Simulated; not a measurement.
Calculated with a radial shooting solver on a logarithmic mesh with Libxc functionals: scalar-relativistic Kohn-Sham, LDA (Slater exchange, Perdew-Wang correlation), spin-polarised, spherical densities, finite nucleus; open shells are filled with parallel spins first (spin-orbit coupling, left out, can overturn this in heavy ions); Fermi nuclear charge, rms radius of each element as measured or else 0.836 A^(1/3) + 0.57 fm. Each species is in its NIST ground configuration. Rank Pa+, Pb+, Po+, Fr+, Rn+, Ra+, Th+, Bi+, Ac+, U+, At+, Tl+ by radius at which the density is 0.001 e/bohr^3 (bohr), largest first.

Answer. Ac+ 5.13, Th+ 5.09, Pa+ 5.02, U+ 4.96, Ra+ 4.77, Po+ 4.33, Bi+ 4.32, At+ 4.31, Rn+ 4.27, Pb+ 4.21, Fr+ 4.20, Tl+ 3.94.

Cost: 24 timed runs behind this took 0.38 to 0.48 s of wall time each (median 0.41 s), on one thread (processor not recorded).
